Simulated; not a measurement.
The numbers below are computed, except where a source is named.
Task: Level of theory: scalar-relativistic Kohn-Sham, exchange-only LDA, spin-unpolarised, spherical densities, finite nucleus; Fermi nuclear charge, rms radius of each element as measured or else 0.836 A^(1/3) + 0.57 fm (a radial shooting solver on a logarithmic mesh with Libxc functionals). Response by self-consistent Sternheimer equations with the Hartree and adiabatic exchange-only LDA kernel, the relativistic mass of each level held fixed and spin-orbit coupling left out. For heavy and open-shell atoms this level of theory can miss by tens of per cent. Estimate the static dipole polarisabilities of Db4+ ([Rn] 5f14 6d1) and Db5+ ([Rn] 5f14) and the C6 coefficients of the three pairs.

Result: alpha = 6.088 and 3.656 bohr^3; C6 = 36.89 (Db4+-Db4+), 28.09 (Db4+-Db5+), 21.87 (Db5+-Db5+) hartree bohr^6.

Of two timed runs behind this, the shorter took 1.9 s of wall time and the longer 2.1 s, on one thread (processor not recorded).
